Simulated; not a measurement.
Reactions of C$_{3}$H$_{9}$NSi (`C=C[SiH2]CN`).

Gas-phase electronic energies from the program, PBE0-D4/def2-TZVP geometries. CCSD(T)/CBS adds triple-zeta CCSD(T) − MP2 to the extrapolated MP2 energy (def2 sets, frozen cores). This one scheme is used for every species. Elements past krypton have def2 core potentials. For Br, Ge, I, Sb outer-core shells are correlated without core-valence functions, which leaves a few kJ/mol of doubt a bond. Scalar relativity is left out up to krypton. One conformer a species, not always the lowest.

(1) Order these by ΔE at CCSD(T)/CBS, lowest first. (An estimate is asked.)
A. `C=C[SiH2]CN` + HBr → `NC[SiH3]` + `C=CBr`
B. `C=C[SiH2]CN` + `O[SiH](F)F` → `C=C[SiH2]O[SiH](F)F` + CH₃NH₂
C. `C=C[SiH2]CN` + `F[SiH2]I` → `NC[SiH2]F` + `C=C[SiH2]I`
D. `C=C[SiH2]CN` + `[AlH2][SiH2]S` → `NC[SiH2][AlH2]` + `C=C[SiH2]S`
E. `C=C[SiH2]CN` + `F[Si](F)(Cl)[GeH3]` → `NC[SiH2][GeH3]` + `C=C[Si](F)(F)Cl`
F. `C=C[SiH2]CN` + `N[SiH3]` → `C=C[SiH2]N[SiH3]` + CH₃NH₂
G. `C=C[SiH2]CN` + `[OH][SbH2]` → `NC[O][SbH2]` + `C=C[SiH3]`

Largest T1 diagnostic: 0.014, for `[OH][SbH2]`.

Answers

(1) B (-1.34 eV), F (-0.83 eV), E (-0.26 eV), C (-0.16 eV), D (-0.05 eV), G (+0.32 eV), A (+0.51 eV).

Wall-clock times of runs on species here: PBE0-D4/def2-TZVP vibrational analysis (18 runs), 3.5 s to 6.5 min each. They ran on 2 to 4 threads of various AMD EPYC and Arm Neoverse processors (where recorded). Some shared hosts; development build.
